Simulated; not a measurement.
Nudged elastic band run: FH$_{9}$OSi$_{3}$

Input:

```yaml
crystal:
  periodic: [false, false, false]
  atoms:
    - { symbol: Si, position_ang: [-1.553479, -0.769674, 1.31544] }
    - { symbol: F, position_ang: [-1.065615, -1.978871, 0.331461] }
    - { symbol: H, position_ang: [-2.262032, -1.427371, 2.434642] }
    - { symbol: H, position_ang: [-2.51787, 0.049794, 0.554055] }
    - { symbol: Si, position_ang: [0.326971, 0.456047, 2.064814] }
    - { symbol: H, position_ang: [0.203015, -1.086544, -1.072646] }
    - { symbol: O, position_ang: [0.466498, -0.177167, -1.097623] }
    - { symbol: Si, position_ang: [0.953903, 0.531749, -2.510753] }
    - { symbol: H, position_ang: [0.119563, 0.776501, 3.501974] }
    - { symbol: H, position_ang: [0.472557, 1.726969, 1.323313] }
    - { symbol: H, position_ang: [1.550621, -0.368438, 1.941922] }
    - { symbol: H, position_ang: [2.135759, -0.161828, -3.072999] }
    - { symbol: H, position_ang: [-0.126967, 0.499924, -3.522986] }
    - { symbol: H, position_ang: [1.297375, 1.929007, -2.190616] }
basis:
  gaussian: { orbitals: def2-SVP }
hamiltonian:
  xc: hf
neb:
  order_check: false
  images: 3
  f_tol: 0.05
  max_iterations: 60
  climbing: false
  final_atoms:
    - { symbol: Si, position_ang: [-1.03237832, 0.23578517, 0.42485647] }
    - { symbol: F, position_ang: [2.29063184, -0.9276358, 0.26263759] }
    - { symbol: H, position_ang: [-2.16587286, -0.71168503, 0.29274859] }
    - { symbol: H, position_ang: [-1.5786255, 1.61053708, 0.3056095] }
    - { symbol: Si, position_ang: [0.08140483, -0.04523583, 2.49589022] }
    - { symbol: H, position_ang: [1.58224054, -0.64222969, -0.23400874] }
    - { symbol: O, position_ang: [0.01708055, -0.0181969, -0.86323474] }
    - { symbol: Si, position_ang: [-0.00583058, 0.15587931, -2.52261735] }
    - { symbol: H, position_ang: [-0.90402528, 0.31232845, 3.54960133] }
    - { symbol: H, position_ang: [1.23940552, 0.87021263, 2.59268624] }
    - { symbol: H, position_ang: [0.49803465, -1.45069042, 2.68764977] }
    - { symbol: H, position_ang: [1.27808935, -0.35561181, -3.03639273] }
    - { symbol: H, position_ang: [-1.13296721, -0.61822796, -3.08733175] }
    - { symbol: H, position_ang: [-0.16688853, 1.5848688, -2.86809639] }
  initial_path:
    images:
      - { positions_ang: [[-1.553479, -0.769674, 1.31544], [-1.065615, -1.978871, 0.331461], [-2.262032, -1.427371, 2.434642], [-2.51787, 0.049794, 0.554055], [0.326971, 0.456047, 2.064814], [0.203015, -1.086544, -1.072646], [0.466498, -0.177167, -1.097623], [0.953903, 0.531749, -2.510753], [0.119563, 0.776501, 3.501974], [0.472557, 1.726969, 1.323313], [1.550621, -0.368438, 1.941922], [2.135759, -0.161828, -3.072999], [-0.126967, 0.499924, -3.522986], [1.297375, 1.929007, -2.190616]] }
      - { positions_ang: [[-1.27649447, -0.56961488, 1.00264919], [-0.40128753, -1.94579512, 0.40689958], [-2.1105032, -1.44743219, 1.5457677], [-2.17633642, 0.40404204, 0.38144722], [0.34636518, 0.43763625, 2.21794818], [0.32324185, -1.22986177, -0.8238022], [0.23207606, -0.24588387, -1.10833846], [0.6532809, 0.491499, -2.49945173], [-0.16433752, 1.00774817, 3.38991216], [0.97194892, 1.49361018, 1.60815636], [1.25721535, -0.50343984, 2.56643143], [1.78874075, -0.24522638, -3.075162], [-0.48072461, 0.4808617, -3.43326442], [1.03711373, 1.8719547, -2.17919501]] }
      - { positions_ang: [[-0.99950995, -0.36955576, 0.68985838], [0.26303994, -1.91271923, 0.48233817], [-1.9589744, -1.46749339, 0.6568934], [-1.83480284, 0.75829007, 0.20883944], [0.36575936, 0.4192255, 2.37108237], [0.4434687, -1.37317954, -0.5749584], [-0.00234587, -0.31460073, -1.11905391], [0.3526588, 0.451249, -2.48815045], [-0.44823805, 1.23899534, 3.27785032], [1.47134085, 1.26025136, 1.89299971], [0.96380971, -0.63844167, 3.19094086], [1.44172251, -0.32862476, -3.077325], [-0.83448222, 0.46179941, -3.34354285], [0.77685246, 1.81490241, -2.16777403]] }
      - { positions_ang: [[-1.01594413, -0.06688529, 0.55735743], [1.27683589, -1.42017752, 0.37248788], [-2.06242363, -1.08958921, 0.474821], [-1.70671417, 1.18441358, 0.25722447], [0.2235821, 0.18699484, 2.43348629], [1.01285462, -1.00770461, -0.40448357], [0.00736734, -0.16639882, -0.99114433], [0.17341411, 0.30356415, -2.5053839], [-0.67613166, 0.7756619, 3.41372582], [1.35537318, 1.06523199, 2.24284298], [0.73092218, -1.04456605, 2.93929531], [1.35990593, -0.34211829, -3.05685887], [-0.98372472, -0.07821427, -3.2154373], [0.30498196, 1.6998856, -2.51793521]] }
      - { positions_ang: [[-1.03237832, 0.23578517, 0.42485647], [2.29063184, -0.9276358, 0.26263759], [-2.16587286, -0.71168503, 0.29274859], [-1.5786255, 1.61053708, 0.3056095], [0.08140483, -0.04523583, 2.49589022], [1.58224054, -0.64222969, -0.23400874], [0.01708055, -0.0181969, -0.86323474], [-0.00583058, 0.15587931, -2.52261735], [-0.90402528, 0.31232845, 3.54960133], [1.23940552, 0.87021263, 2.59268624], [0.49803465, -1.45069042, 2.68764977], [1.27808935, -0.35561181, -3.03639273], [-1.13296721, -0.61822796, -3.08733175], [-0.16688853, 1.5848688, -2.86809639]] }
```

Command:

```bash
$ dft run input.yaml --threads 2 --pin off --max-ram 3072MiB --backend cpu --events-out ev --progress --plain --runs-dir out
```

Output, in part (warnings, iteration lines, the closing report on the highest movable image, with atoms numbered from 0):

```
NEB end point (image 0): max|allowed force component| = 1.731e-2 eV/Å (the criterion of neb.relax_end_points is 1.000e-2)
NEB end point (image 4): max|allowed force component| = 2.744e-2 eV/Å (the criterion of neb.relax_end_points is 1.000e-2)
NEB iter   1: max|band force component| = 4.232e0 eV/Å  barrier→ = 2.4015 eV  barrier← = 2.2372 eV  Δτ_max = 0.1994 Å  (138 SCF iters)
NEB iter   2: max|band force component| = 2.415e0 eV/Å  barrier→ = 1.9080 eV  barrier← = 1.7438 eV  Δτ_max = 0.2000 Å  (88 SCF iters)
NEB iter   3: max|band force component| = 1.025e0 eV/Å  barrier→ = 1.6984 eV  barrier← = 1.5342 eV  Δτ_max = 0.1881 Å  (85 SCF iters)
NEB iter   4: max|band force component| = 9.133e-1 eV/Å  barrier→ = 1.6123 eV  barrier← = 1.4481 eV  Δτ_max = 0.2000 Å  (79 SCF iters)
NEB iter   5: max|band force component| = 2.022e0 eV/Å  barrier→ = 1.3113 eV  barrier← = 1.1471 eV  Δτ_max = 0.1002 Å  (89 SCF iters)
NEB iter   6: max|band force component| = 1.591e0 eV/Å  barrier→ = 0.9822 eV  barrier← = 0.8179 eV  Δτ_max = 0.1001 Å  (90 SCF iters)
NEB iter   7: max|band force component| = 1.776e0 eV/Å  barrier→ = 0.8081 eV  barrier← = 0.6439 eV  Δτ_max = 0.0502 Å  (84 SCF iters)
NEB iter   8: max|band force component| = 7.791e-1 eV/Å  barrier→ = 0.6801 eV  barrier← = 0.5159 eV  Δτ_max = 0.0998 Å  (88 SCF iters)
NEB iter   9: max|band force component| = 4.667e-1 eV/Å  barrier→ = 0.5292 eV  barrier← = 0.3650 eV  Δτ_max = 0.1974 Å  (88 SCF iters)
NEB iter  10: max|band force component| = 1.058e0 eV/Å  barrier→ = 0.3770 eV  barrier← = 0.2128 eV  Δτ_max = 0.1016 Å  (94 SCF iters)
NEB iter  11: max|band force component| = 5.073e-1 eV/Å  barrier→ = 0.2943 eV  barrier← = 0.1301 eV  Δτ_max = 0.0681 Å  (88 SCF iters)
NEB iter  12: max|band force component| = 1.792e-1 eV/Å  barrier→ = 0.2823 eV  barrier← = 0.1181 eV  Δτ_max = 0.0795 Å  (88 SCF iters)
NEB iter  13: max|band force component| = 1.714e-1 eV/Å  barrier→ = 0.2707 eV  barrier← = 0.1065 eV  Δτ_max = 0.1505 Å  (88 SCF iters)
NEB iter  14: max|band force component| = 1.530e-1 eV/Å  barrier→ = 0.2635 eV  barrier← = 0.0992 eV  Δτ_max = 0.0804 Å  (78 SCF iters)
NEB iter  15: max|band force component| = 1.071e-1 eV/Å  barrier→ = 0.2556 eV  barrier← = 0.0913 eV  Δτ_max = 0.1322 Å  (78 SCF iters)
NEB iter  16: max|band force component| = 1.724e-1 eV/Å  barrier→ = 0.2578 eV  barrier← = 0.0936 eV  Δτ_max = 0.0667 Å  (79 SCF iters)
NEB iter  17: max|band force component| = 9.373e-2 eV/Å  barrier→ = 0.2561 eV  barrier← = 0.0919 eV  Δτ_max = 0.0666 Å  (79 SCF iters)
NEB iter  18: max|band force component| = 1.027e-1 eV/Å  barrier→ = 0.2549 eV  barrier← = 0.0907 eV  Δτ_max = 0.0333 Å  (88 SCF iters)
NEB iter  19: max|band force component| = 8.649e-2 eV/Å  barrier→ = 0.2552 eV  barrier← = 0.0910 eV  Δτ_max = 0.0333 Å  (78 SCF iters)
NEB iter  20: max|band force component| = 7.280e-2 eV/Å  barrier→ = 0.2546 eV  barrier← = 0.0904 eV  Δτ_max = 0.0333 Å  (78 SCF iters)
NEB iter  21: max|band force component| = 5.607e-2 eV/Å  barrier→ = 0.2579 eV  barrier← = 0.0937 eV  Δτ_max = 0.0333 Å  (79 SCF iters)
NEB iter  22: max|band force component| = 3.693e-2 eV/Å  barrier→ = 0.2568 eV  barrier← = 0.0925 eV  Δτ_max = 0.0000 Å  (170 SCF iters)
Total energy: -28462.98015845 eV, -1045.9952279221 hartree
Atom 0 at    -1.215100    -0.596799     0.885324 Å, force    -0.049133    -0.259290     0.118385 eV/Å
Atom 1 at    -0.622350    -2.019861     0.281967 Å, force    -0.365687     0.321686     0.166629 eV/Å
Atom 2 at    -2.359691    -1.111365     1.648524 Å, force    -0.195234     0.039671     0.305766 eV/Å
Atom 3 at    -1.787087     0.339449    -0.109079 Å, force     0.064099    -0.278111    -0.094398 eV/Å
Atom 4 at     0.367637     0.459086     2.291411 Å, force    -0.012600    -0.046541     0.002331 eV/Å
Atom 5 at     0.594867    -1.305082    -0.933792 Å, force     0.117720     0.288955    -0.166577 eV/Å
Atom 6 at     0.652412    -0.356881    -0.988820 Å, force     0.250996    -0.048937    -0.027934 eV/Å
Atom 7 at     0.582517     0.456329    -2.426850 Å, force     0.090818     0.020077    -0.080311 eV/Å
Atom 8 at    -0.353244     0.958570     3.492098 Å, force     0.024091    -0.025869     0.006146 eV/Å
Atom 9 at     1.051006     1.612292     1.658086 Å, force    -0.060923    -0.058751    -0.067932 eV/Å
Atom 10 at     1.378040    -0.538435     2.716020 Å, force     0.023472    -0.001304     0.024273 eV/Å
Atom 11 at     1.607733    -0.107752    -3.324063 Å, force     0.057602     0.077754    -0.179259 eV/Å
Atom 12 at    -0.744137     0.338934    -3.076956 Å, force     0.025725    -0.043799     0.044013 eV/Å
Atom 13 at     0.847695     1.871614    -2.113873 Å, force     0.029055     0.014459    -0.051133 eV/Å
Dipole moment:    -0.002546     0.129504    -0.199571 e Å
```

It converged. No image climbed, so the highest image needn't sit at the top of the path. A band with more images between the same ends climbed to 1.65 eV, so this one has probably stepped over the top. So few images can step over the top or miss a turn of the path. The orbitals stay closed-shell, which can raise the energy where a bond breaks towards radicals; this wasn't checked here.

Final band (atoms are numbered from 1 in the order of the input):

```csv
image,path coordinate (Å),energy (eV),Si1–F2 (Å),H6–O7 (Å),Si1–O7 (Å)
0,0.00,0.000,1.63,0.95,3.20
1,2.31,0.257,1.66,0.95,2.66
2,4.63,0.256,3.13,1.77,1.69
3,6.94,0.178,3.32,1.81,1.68
4,9.25,0.164,3.52,1.80,1.68
```

Run time: 2.3 min on 2 threads of Arm Neoverse V1, on a shared host, peak memory 0.3 GiB.
